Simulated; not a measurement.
Reaction (substitution at a C–N bond): `CC[N](C)[AlH2]` + `C=CS` → `C=CSCC` + `C[NH][AlH2]`

Computed with an electronic-structure code on PBE0-D4/def2-TZVP structures; ΔE is electronic, products minus reactants. CCSD(T)/CBS is the MP2 limit (def2-TZVPP, def2-QZVPP) plus CCSD(T) − MP2 in def2-TZVPP, frozen cores. This one scheme is used for every species. DFT in def2-TZVPP. One conformer a species, not always the lowest.

(1) Is it downhill or uphill in electronic energy at CCSD(T)/CBS, and by how much? (An estimate is asked.)

(2) What do these levels give: r2SCAN, PBE0, HF/def2-TZVPP, MP2/def2-TZVPP, SCS-MP2/def2-TZVPP, CCSD/def2-TZVPP? (An estimate is asked.)

Largest T1 diagnostic among the species: 0.012.

## Answers

(1) The program gave: Downhill: ΔE = -7.6 kcal/mol.

(2) The program gave: r2SCAN -7.7, PBE0 -7.5, HF/def2-TZVPP -7.0, MP2/def2-TZVPP -7.9, SCS-MP2/def2-TZVPP -7.3, CCSD/def2-TZVPP -6.5 kcal/mol.

Wall-clock time of a run on species here: CCSD(T)/def2-QZVPP single point, 5.6 min. It ran on 4 threads of Intel Xeon Platinum 8488C. Shared host; development build.
